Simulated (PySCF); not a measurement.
**Calculated NMR parameters of C#C/C(=C/CF)OC(=C)C**

| Property | Result |
| --- | --- |
| Formula | C8H9FO |
| SMILES | C#C/C(=C/CF)OC(=C)C |
| Point group of the computed structure | C1 |
| Degrees of unsaturation | 4 |
| Carbon signals | 8 |
| Proton signals | 6 |

Bonds (- single, = double, # triple, : aromatic): C1#C2, C2-C3, C3=C4, C4-C5, C5-F6, C3-O7, O7-C8, C8=C9, C8-C10. C1 carries H11; C4 carries H12; C5 carries H13, H14; C9 carries H15, H16; C10 carries H17, H18, H19. Stereochemistry as in C#C/C(=C/CF)OC(=C)C. H16 is cis to O7; H15 is trans to O7.

Rapidly exchanging positions averaged, gas phase, non-relativistic Hamiltonian, a single conformation. Coordinates at the PBE0-D3(BJ)/def2-SVP level; shieldings: GIAO PBE0/pcSseg-1; PySCF.

Scale: TMS for ¹H and ¹³C; ¹⁹F vs CFCl3; ¹⁷O against H2O (reference shieldings calculated alike).

| carbon | δC, type | δH (multiplicity) | HMBC from (2–3 bonds) | span of the C tensor (ppm) |
| --- | --- | --- | --- | --- |
| C1 | 87.0, CH | 2.90 (s) | – | 183 |
| C2 | 80.0, C | – | H12, H11 | 292 |
| C3 | 138.7, C | – | H12, H13/H14, H11 | 149 |
| C4 | 133.9, CH | 6.00 (m) | H13/H14 | 197 |
| C5 | 78.7, CH2 | 5.14 (m) | H12 | 87 |
| C8 | 163.1, C | – | H15, H16, H17/H18/H19 | 189 |
| C9 | 96.1, CH2 | H15 4.45 (m); H16 4.33 (m) | H17/H18/H19 | 164 |
| C10 | 22.2, CH3 | 1.92 (s) | H15, H16 | 42 |

Other nuclei:
```json
{"atoms": "F6", "nucleus": "¹⁹F", "environment": "fluorine on an sp3 carbon", "δ (ppm)": "-245.6", "σ (ppm)": "422.8"}
{"atoms": "O7", "nucleus": "¹⁷O", "environment": "ether oxygen", "δ (ppm)": "187.0", "σ (ppm)": "147.5"}
```

- Carbon types of the structure: 3 × C, 2 × CH, 2 × CH2, 1 × CH3, which accounts for all hydrogens.
- δC 163.1, 138.7: alkene carbon bearing oxygen; an sp2 carbon further deshielded by the attached heteroatom.
- δC 133.9, 96.1: β carbon of an enol-ether or enamine type C=C.
- δC 87.0: terminal alkyne carbon; sp carbons lie upfield of alkene carbons because the cylindrical π system leaves one tensor component strongly shielded.
- δC 80.0: alkyne carbon; sp carbons lie upfield of alkene carbons because the cylindrical π system leaves one tensor component strongly shielded.
- δC 78.7: allylic sp3 CH2 bonded to F; the inductive effect lowers its shielding.

Splittings by ¹⁹F in the carbon and heteronuclear signals aren't shown, as no couplings were computed. Shifts are as computed. Against solution values, carbons near 30 ppm lie about +2 ppm off and those near 130 ppm about +5 ppm. Of 1309 compounds with measured shifts, 239 miss one by over three times the rms of a fit or turn the order of signals round; such compounds aren't used in these exercises. Unscaled 19F shifts against computed CFCl3 carry errors that often reach 10 to 50 ppm. Experimental scales use liquid or dissolved standards, which lie at an offset from isolated H2O (liquid H2O: subtract about 36 ppm). No couplings were computed; multiplicities are counted from neighbouring protons, with m where these are inequivalent, close in shift, in a saturated or five-membered ring or joined by F or P, and br s for small geminal =CH2 splittings.

Cost: the PBE0/pcSseg-1 NMR shielding run behind this (19 atoms in its input) needed 78 s (wall time) on one thread of Arm Neoverse N1, with a peak memory of 1.1 GiB. The host was shared with other jobs.
